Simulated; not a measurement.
Which is lower?

The two ends of one reaction step of C$_{2}$H$_{8}$BN, closed shell (PBE0-D4/def2-TZVP).

A:

| atom | x (Å) | y (Å) | z (Å) |
| --- | --- | --- | --- |
| B1 | -0.4636 | 0.5869 | 0.6610 |
| C2 | 0.6921 | -0.2403 | -0.0107 |
| C3 | 0.2079 | -1.5393 | -0.6554 |
| N4 | -0.6528 | 1.9406 | 0.4034 |
| H5 | -0.0699 | 2.4663 | -0.2270 |
| H6 | -1.2260 | 0.0619 | 1.4300 |
| H7 | 1.4160 | -0.4898 | 0.7777 |
| H8 | 1.2457 | 0.3593 | -0.7439 |
| H9 | 1.0350 | -2.1258 | -1.0635 |
| H10 | -0.3173 | -2.1657 | 0.0702 |
| H11 | -0.4888 | -1.3418 | -1.4748 |
| H12 | -1.3785 | 2.4876 | 0.8331 |

B:

| atom | x (Å) | y (Å) | z (Å) |
| --- | --- | --- | --- |
| B1 | -1.0305 | 1.3623 | 1.8386 |
| C2 | 1.3004 | -0.4323 | -0.3282 |
| C3 | 0.1413 | -1.0067 | -1.1230 |
| N4 | -1.9181 | 1.5215 | 0.9978 |
| H5 | 1.2672 | 0.6598 | -0.3128 |
| H6 | -0.1887 | 1.2112 | 2.6394 |
| H7 | 1.2810 | -0.7770 | 0.7091 |
| H8 | 2.2637 | -0.7271 | -0.7521 |
| H9 | 0.1681 | -2.0991 | -1.1350 |
| H10 | -0.8165 | -0.7010 | -0.6959 |
| H11 | 0.1644 | -0.6662 | -2.1612 |
| H12 | -2.6325 | 1.6546 | 0.3232 |

Computed with an electronic-structure code (basis: def2-TZVPP); correlated methods freeze the cores. B3LYP uses VWN-RPA correlation.

Task: Which structure is lower at CCSD(T), and by how much? (To be estimated.)

Result: Computed: A, by 128.0 kJ/mol (electronic energy, against the other). By their contacts, A is C₂H₈BN ([CH3][CH2][BH][NH2]) and B is a complex of BNH₂ ([BH][NH]) + C₂H₆ (CC).

All methods give the same order:

```tsv
method	E(B) − E(A) (kJ/mol)
SPW92	165.1
PBE-D4	135.5
BLYP-D4	113.4
r2SCAN-D4	139.1
B97M-V	135.5
PBE0-D4	147.9
B3LYP-D4	125.8
r2SCAN0-D4	148.2
BHLYP-D4	138.8
CAM-B3LYP-D4	132.8
wB97X-V	140.6
wB97M-V	133.7
B2PLYP	122.5
PBE-QIDH	147.4
RPA on PBE	123.0
HF	128.9
MP2	126.9
CCSD	130.8
CCSD(T)	128.0
```

T1 diagnostic: at most 0.012.

Labels in which every atom is bracketed show which atoms are joined, not bond orders.

For scale, one of the runs: CCSD(T)/def2-TZVPP, 236 basis functions, launched by `dft run in.yaml --threads 4 --pin off --events-out ev --progress --plain --max-ram 9574MiB`. Time: 92 s of wall clock on 4 CPU threads of an Intel Xeon; the host was shared. Peak host memory: 4.5 GiB.
